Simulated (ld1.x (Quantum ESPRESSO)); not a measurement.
Logarithmic derivatives: neptunium, ultrasoft

- Element: Np (Z = 93)
- Generator: ld1.x (Quantum ESPRESSO) 7.5
- Type: ultrasoft
- Functional: PBE
- Relativity: scalar-relativistic
- Frozen core: [Xe] 4f14 5d10
- Valence charge: 15
- Reference configuration: 5f4 6s2 6p6 6d1 7s2 7p0
- Partial waves: 6s (bound): rcut 2.20, rcutus 2.70 bohr; 7s (bound): rcut 2.20, rcutus 2.70 bohr; 6p (bound): rcut 2.30, rcutus 3.15 bohr; 7p (bound, empty): rcut 2.30, rcutus 3.15 bohr; 6d (bound): rcut 2.45, rcutus 3.05 bohr; 6d channel at 0.4 Ry: rcut 2.45, rcutus 3.05 bohr; 5f (bound): rcut 1.10, rcutus 1.20 bohr; 5f channel at 0.1 Ry: rcut 1.10, rcutus 1.20 bohr
- Local potential: all-electron potential smoothed inside 2.00 bohr (lloc = -2)
- Core correction: none
- Augmentation charge: PSQ, radius 0.80 bohr

The phase is arctan(r·u′/u) with u = r·R(r), unwrapped; energies in Ry, scanned from -6 to 5 Ry. A pole is an energy at which the radial function vanishes at the test radius. The pseudo phase is shifted by a multiple of π to meet the all-electron one at the reference energy, and phase errors are pseudo minus all-electron; the curves can meet again beyond the range given. Levels narrower than the energy grid can be missing from the lists of poles.

| channel | radius (bohr) | reference energy (Ry) | poles, all-electron | poles, pseudo | unbroken range about the reference energy with phases within 0.05 rad | phase error 1 Ry above the reference energy (rad) |
| --- | --- | --- | --- | --- | --- | --- |
| s | 3.40 | -0.32 | -3.66, 1.34 | -3.66, 1.28, 4.24 | below 2.2 | -0.004 |
| p | 3.40 | -0.08 | -1.67, 2.75 | -1.67, 2.98 | below 4.0 | +0.017 |
| d | 3.40 | -0.17 | 0.45, 4.92 | 0.45, 4.46 | below 2.1 | -0.000 |
| f | 3.40 | -0.31 | -0.26, 2.96 | -0.26, 2.96 | the whole range | -0.000 |

The ghost test of this file was not conclusive. Its overlap operator is not positive definite in a basis up to 400 Ry (lowest eigenvalue p -0.05), so the file is unfit for use: the generalised eigenproblem breaks down once the basis is large enough, and its test numbers describe a broken file.

Phases in the f channel:

| E (Ry) | all-electron | pseudo |
| --- | --- | --- |
| -6.00 | 1.454 | 1.454 |
| -5.48 | 1.450 | 1.450 |
| -4.96 | 1.444 | 1.444 |
| -4.44 | 1.437 | 1.437 |
| -3.92 | 1.429 | 1.429 |
| -3.40 | 1.420 | 1.420 |
| -2.88 | 1.408 | 1.408 |
| -2.36 | 1.394 | 1.394 |
| -1.84 | 1.374 | 1.374 |
| -1.32 | 1.344 | 1.344 |
| -0.80 | 1.286 | 1.286 |
| -0.28 | -1.502 | -1.501 |
| 0.24 | -1.902 | -1.902 |
| 0.76 | -2.160 | -2.160 |
| 1.28 | -3.264 | -3.265 |
| 1.80 | -4.347 | -4.348 |
| 2.32 | -4.591 | -4.591 |
| 2.84 | -4.695 | -4.695 |
| 3.36 | -4.767 | -4.767 |
| 3.88 | -4.841 | -4.841 |
| 4.40 | -4.961 | -4.959 |
| 4.92 | -5.347 | -5.334 |

Run time: the calculation behind this took 2.3 s of wall time on one thread (processor not recorded).
